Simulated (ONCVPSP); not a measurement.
**Ac, ONCV: configuration errors across variants**

```json
{
  "Element": "Ac",
  "Generator": "ONCVPSP 4.0.1",
  "Type": "optimised norm-conserving Vanderbilt (ONCV)",
  "Functional": "PBE",
  "Relativity": "scalar-relativistic",
  "Frozen core": "[Xe] 4f14 5d10",
  "Valence charge": "11",
  "Reference configuration": "6s2 6p6 6d1 7s2",
  "Partial waves": "6s+7s: rc 3.05 bohr, ncon 4, nbas 8, qcut 3 1/bohr, 2 projectors; 6p: rc 2.85 bohr, ncon 4, nbas 7, qcut 5.7 1/bohr, 2 projectors, debl 1.5 Ha; 6d: rc 3.00 bohr, ncon 4, nbas 8, qcut 2.7 1/bohr, 2 projectors, debl 3.2 Ha; f scattering state at 0.3 Ha: rc 3.05 bohr, ncon 3, nbas 7, qcut 4.2 1/bohr, 2 projectors, debl 0.5 Ha",
  "Local potential": "polynomial inside 2.15 bohr (lpopt 5, dvloc0 6 Ha)",
  "Core correction": "polynomial model core, fcfact 0.55"
}
```

In the f channel the program set the typed energies aside and used 0.001, 0.501 Ha.

All-electron excitation energies from the reference (eV): (1) 6s2 6p6 6d1 7s1 6.260; (2) 6s2 6p6 6d1 7s0 17.509; (3) 6s2 6p6 6d1.5 7s1.5 0.859.

Errors AE − PS in meV (a dash: test not solved or not reliable):

| change | (1) | (2) | (3) | bound ghosts | GHOST(+) flags above zero |
| --- | --- | --- | --- | --- | --- |
| base | -4.4 | -21 | -4.2 | none | none |
| f: rc 2.76 | -4.4 | -21 | -4.2 | none | none |
| d: qcut 3.6 | -4.4 | -21 | -4.4 | none | none |
| d: qcut 4.1 | -4.4 | -21 | -4.3 | none | none |
| s: qcut 2.2; p: qcut 4.2; d: qcut 2; f: qcut 3.1 | -4.2 | -21 | -4.0 | none | none |
| p: rc 2.18 | -4.7 | -24 | -4.2 | none | none |
| local potential polynomial inside 2.10 bohr (lpopt 5, dvloc0 2 Ha) | -4.3 | -21 | -4.2 | none | none |
| f: nproj 3 | -4.4 | -21 | -4.2 | none | none |
| all radii but the core radius scaled by about 1.05 (s 3.20, p 3.00, d 3.14, f 3.20 bohr); local potential polynomial inside 2.26 bohr (lpopt 5, dvloc0 6 Ha) | -4.4 | -22 | -4.2 | none | none |

Q: Give the same row for: local potential polynomial inside 2.15 bohr (lpopt 5, dvloc0 7.5 Ha).

A: -4.4, -22, -4.2; bound ghosts: none; GHOST(+) flags above zero: none.

Run times: 10 timed runs behind this took 6.7 to 7.5 s of wall time each (median 6.9 s), on one thread (processor not recorded).
